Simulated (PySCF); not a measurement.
C₂HCl₃, charge +2, triplet, at a GFN2-xTB geometry of the parent state, triplet trichloroethylene, which is twisted about the C–C bond and not planar like the ground state (a state made from the parent by changing its charge; the spin is typed, not shown lowest).

The PySCF input:
```python
from pyscf import gto, scf, mp

mol = gto.Mole()
mol.atom = '''
    Cl    2.091411    0.254491    0.599493
    C     1.017478   -0.428148   -0.551466
    C    -0.382331   -0.265043   -0.443384
    Cl   -1.121957    1.233019   -0.876281
    Cl   -1.281500   -1.185332    0.706920
    H     1.493902   -0.977863   -1.343147
'''
mol.basis = '6-31g'
mol.charge = 2
mol.spin = 2
mol.verbose = 4
mol.build()

mf = scf.UHF(mol)
mf.kernel()

pt = mp.MP2(mf)
pt.kernel()
print('E(MP2) = %.10f' % pt.e_tot)
```

### Question
Predict the nuclear repulsion energy that PySCF prints for this geometry.

### Answer
316.3771 Eh

### Question
Estimate the SCF-reference <S^2> that MP2/6-31G returns for this input.

### Answer
2.017

### Question
What SCF-reference HOMO energy does MP2/6-31G give?

### Answer
-23.58 eV

The nuclear repulsion depends only on the geometry. The <S^2> and HOMO energy belong to the state on which the SCF converged, which isn't shown to be the lowest.
